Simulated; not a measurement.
Consider the formal exchange of groups at the Si–Si bond: `B[SiH](N)[SiH2]F` + `CCCl` → `CC[SiH2]F` + `B[SiH](N)Cl`.

Gas-phase electronic energies from the program, PBE0-D4/def2-TZVP geometries. CCSD(T)/CBS is the MP2 limit (def2-TZVPP, def2-QZVPP) plus CCSD(T) − MP2 in def2-TZVPP, frozen cores. This one scheme is used for every species. DFT in def2-TZVPP. B3LYP here is the variant with VWN-RPA as its local correlation; programs differ in this. Each species was taken in one conformer, which may not be the lowest. Close contacts that the SMILES don't draw, and that count in the energies: Cl···B 2.18 Å in `B[SiH](N)Cl`.

```json
{"level": "PBE-D4", "ΔE (eV)": "-1.77"}
{"level": "B3LYP-D4", "ΔE (eV)": "-1.71"}
{"level": "r2SCAN", "ΔE (eV)": "-1.85"}
{"level": "PBE0", "ΔE (eV)": "-1.77"}
{"level": "MP2/def2-TZVPP", "ΔE (eV)": "-1.93"}
{"level": "CCSD/def2-TZVPP", "ΔE (eV)": "-1.71"}
{"level": "CCSD(T)/def2-TZVPP", "ΔE (eV)": "-1.76"}
{"level": "SCS-MP2/def2-QZVPP", "ΔE (eV)": "-1.80"}
```

What does CCSD(T)/CBS give? (An estimate is asked.)

The calculation gave: -1.77 eV. The listed levels differ from it by 0.00, 0.06, -0.08, 0.00, -0.16, 0.06, 0.01, -0.03 eV.

Largest T1 diagnostic among the species: 0.013.

In def2-TZVPP, CCSD(T) changes the Hartree–Fock value by −0.30 eV (the triples alone add −0.05 eV) and MP2 changes it by −0.47 eV.

CCSD(T)/CBS has its own doubt, a few kJ/mol and more with outer-core shells, so smaller differences from it don't rank the levels.

Wall-clock times of runs on species here (8 to 12 atoms): PBE-D4/def2-TZVPP single point (4 runs), 1.9 to 3.1 s each on 2 to 4 threads; PBE0-D4/def2-TZVP vibrational analysis (3 runs), 66 s to 1.7 min each on 2 threads, plus one NVIDIA H100 GPU for one of the runs. They ran on various AMD EPYC and Arm Neoverse processors. The hosts and some GPUs were shared with other jobs. The program was a development build.
